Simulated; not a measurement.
The numbers below are computed, except where a source is named.
Md V, configuration [Rn] 5f11 (the NIST ground configuration).

Code: a radial shooting solver on a logarithmic mesh with Libxc functionals. Model: scalar-relativistic Kohn-Sham, AM05, spin-polarised, spherical densities, finite nucleus; open shells are filled with parallel spins first (spin-orbit coupling, left out, can overturn this in heavy ions); Fermi nuclear charge, rms radius 5.89 fm (estimated from 0.836 A^(1/3) + 0.57 fm).

Energy parts (hartree):
| part | energy |
|---|---|
| total | -35589.0680 |
| kinetic | 43714.2744 |
| electron-nucleus | -91664.3333 |
| Hartree | 12904.3711 |
| exchange-correlation | -543.3802 |

Orbitals (lengths in bohr, moments of r in powers of bohr; <r^-3> diverges for s and p1/2; r(90%) holds 90 % of the orbital's charge):
| orbital | occ. | eigenvalue (hartree) | <r^4> | <r^-3> | r(90%) | <r^2> |
|---|---|---|---|---|---|---|
| 1s down | 1 | -5371.307 | 1.173e-07 | - | 0.0221 | 0.0001990 |
| 1s up | 1 | -5371.307 | 1.173e-07 | - | 0.0221 | 0.0001990 |
| 2s up | 1 | -1043.756 | 0.00001527 | - | 0.0778 | 0.002934 |
| 2s down | 1 | -1043.755 | 0.00001527 | - | 0.0778 | 0.002934 |
| 2p up | 3 | -835.7127 | 0.00001548 | 71390 | 0.0780 | 0.002776 |
| 2p down | 3 | -835.7117 | 0.00001548 | 71390 | 0.0780 | 0.002776 |
| 3s up | 1 | -272.4599 | 0.0005373 | - | 0.189 | 0.01885 |
| 3s down | 1 | -272.4425 | 0.0005373 | - | 0.189 | 0.01885 |
| 3p up | 3 | -215.9121 | 0.0006945 | 17970 | 0.202 | 0.02107 |
| 3p down | 3 | -215.8936 | 0.0006944 | 17970 | 0.202 | 0.02107 |
| 3d up | 5 | -173.7054 | 0.0005443 | 1816 | 0.190 | 0.01771 |
| 3d down | 5 | -173.6903 | 0.0005442 | 1816 | 0.190 | 0.01770 |
| 4s up | 1 | -74.28347 | 0.01037 | - | 0.393 | 0.08529 |
| 4s down | 1 | -74.27094 | 0.01037 | - | 0.393 | 0.08529 |
| 4p up | 3 | -55.88108 | 0.01521 | 4964 | 0.433 | 0.1025 |
| 4p down | 3 | -55.86959 | 0.01520 | 4964 | 0.433 | 0.1024 |
| 4d up | 5 | -39.80828 | 0.01863 | 465.5 | 0.457 | 0.1107 |
| 4d down | 5 | -39.79546 | 0.01862 | 465.5 | 0.457 | 0.1106 |
| 4f up | 7 | -23.64987 | 0.01867 | 107.7 | 0.459 | 0.1041 |
| 4f down | 7 | -23.63175 | 0.01864 | 107.7 | 0.459 | 0.1040 |
| 5s up | 1 | -18.53983 | 0.1661 | - | 0.783 | 0.3452 |
| 5s down | 1 | -18.48762 | 0.1655 | - | 0.782 | 0.3446 |
| 5p up | 3 | -12.59851 | 0.2837 | 1301 | 0.896 | 0.4472 |
| 5p down | 3 | -12.53499 | 0.2828 | 1305 | 0.895 | 0.4464 |
| 5d up | 5 | -7.05067 | 0.5351 | 103.2 | 1.05 | 0.5985 |
| 5d down | 5 | -6.97973 | 0.5349 | 103.5 | 1.05 | 0.5980 |
| 6s up | 1 | -3.99507 | 3.621 | - | 1.69 | 1.598 |
| 6s down | 1 | -3.93651 | 3.689 | - | 1.70 | 1.611 |
| 6p up | 3 | -2.54387 | 8.615 | 220.7 | 2.11 | 2.437 |
| 6p down | 3 | -2.50326 | 8.874 | 215.7 | 2.13 | 2.471 |
| 5f up | 7 | -1.97350 | 2.585 | 13.69 | 1.55 | 1.176 |
| 5f down | 4 | -1.90569 | 2.716 | 13.58 | 1.57 | 1.197 |
| 6d up | 0 | -1.31031 | 34.76 | 10.72 | 3.01 | 4.779 |
| 6d down | 0 | -1.29169 | 36.28 | 10.32 | 3.04 | 4.881 |
| 7s up | 0 | -1.26805 | 86.11 | - | 3.75 | 7.876 |
| 7s down | 0 | -1.25839 | 88.17 | - | 3.77 | 7.970 |

The highest occupied level is 5f down at -51.856 eV. The spin density at the nucleus is -9.19 e/bohr^3 (1s 0.01, 2s -3.58, 3s -16.24, 4s 11.93, 5s -49.09, 6s 47.78).

The calculation behind this took 0.39 s of wall time on one thread (processor not recorded).
